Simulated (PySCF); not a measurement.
PySCF input (CCSD(T)/cc-pVDZ):

```python
from pyscf import gto, scf, mp, cc as ccmod

mol = gto.M(
    atom='''
    Si    0.80197483   -0.19760247    0.60595417
    H     2.06331240   -0.51011346   -0.15628702
    Cl   -0.78182117    0.19273812   -0.48982772
    ''',
    basis='cc-pvdz',
    charge=1,
    spin=1,
    verbose=4,
)

mf = scf.UHF(mol)
mf.conv_tol = 1e-10
mf.max_cycle = 100
mf.kernel()
mo, _, stable, _ = mf.stability(return_status=True)
if not stable:
    mf.kernel(mf.make_rdm1(mo, mf.mo_occ))
mp2 = mp.MP2(mf, frozen=10).run()
cc = ccmod.CCSD(mf, frozen=10)
cc.max_cycle = 100
cc.kernel()
et = cc.ccsd_t()
print(f'E(CCSD(T)) = {cc.e_tot + et:.9f}')
```

End of the output:

```
Extra cycle  E= -748.707394108786  delta_E= -1.01e-11  |g|= 1.19e-06  |ddm|= 2.77e-06
converged SCF energy = -748.707394108786  <S^2> = 0.7621841  2S+1 = 2.0121472
uhf_internal: lowest eigs of H = [0.19899751 0.32530483 0.34968792]
<class 'pyscf.scf.uhf.UHF'> wavefunction is stable in the internal stability analysis

******** <class 'pyscf.mp.ump2.UMP2'> ********
nocc = (np.int64(6), np.int64(5)), nmo = (31, 31)
frozen orbitals 10
E(UMP2) = -748.901617730626  E_corr = -0.19422362183981
E(SCS-UMP2) = -748.899232633751  E_corr = -0.191838524964553
E_corr(same-spin) = -0.0475728706652535
E_corr(oppo-spin) = -0.146650751174557

******** <class 'pyscf.cc.uccsd.UCCSD'> ********
CC2 = 0
CCSD nocc = (np.int64(6), np.int64(5)), nmo = (31, 31)
frozen orbitals 10
max_cycle = 100
direct = 0
conv_tol = 1e-07
conv_tol_normt = 1e-06
diis_space = 6
diis_start_cycle = 0
diis_start_energy_diff = 1e+09
Init t2, MP2 energy = -0.194223611885852
Init E_corr(UCCSD) = -0.19422361188757
cycle = 1  E_corr(UCCSD) = -0.210804917416416  dE = -0.0165813055  norm(t1,t2) = 0.071499
cycle = 2  E_corr(UCCSD) = -0.216678042626619  dE = -0.00587312521  norm(t1,t2) = 0.0269044
cycle = 3  E_corr(UCCSD) = -0.218557309473196  dE = -0.00187926685  norm(t1,t2) = 0.0176972
cycle = 4  E_corr(UCCSD) = -0.22013390085813  dE = -0.00157659138  norm(t1,t2) = 0.00829042
cycle = 5  E_corr(UCCSD) = -0.219906505829569  dE = 0.000227395029  norm(t1,t2) = 0.00357828
cycle = 6  E_corr(UCCSD) = -0.219967307886613  dE = -6.0802057e-05  norm(t1,t2) = 0.0012392
cycle = 7  E_corr(UCCSD) = -0.219985800600126  dE = -1.84927135e-05  norm(t1,t2) = 0.000516376
cycle = 8  E_corr(UCCSD) = -0.219984282245496  dE = 1.51835463e-06  norm(t1,t2) = 0.000201452
cycle = 9  E_corr(UCCSD) = -0.219980949937952  dE = 3.33230754e-06  norm(t1,t2) = 9.16469e-05
cycle = 10  E_corr(UCCSD) = -0.219980397975227  dE = 5.51962725e-07  norm(t1,t2) = 2.43476e-05
cycle = 11  E_corr(UCCSD) = -0.219980420952276  dE = -2.29770493e-08  norm(t1,t2) = 1.06102e-05
cycle = 12  E_corr(UCCSD) = -0.219980239588819  dE = 1.81363457e-07  norm(t1,t2) = 5.34394e-06
cycle = 13  E_corr(UCCSD) = -0.219980203035177  dE = 3.65536428e-08  norm(t1,t2) = 2.58995e-06
cycle = 14  E_corr(UCCSD) = -0.219980168416027  dE = 3.46191495e-08  norm(t1,t2) = 1.19056e-06
cycle = 15  E_corr(UCCSD) = -0.21998016352985  dE = 4.88617741e-09  norm(t1,t2) = 6.20233e-07
UCCSD converged
E(UCCSD) = -748.9273742723162  E_corr = -0.2199801635298497
UCCSD(T) correction = -0.00652661571057291
E(CCSD(T)) = -748.933900888
```
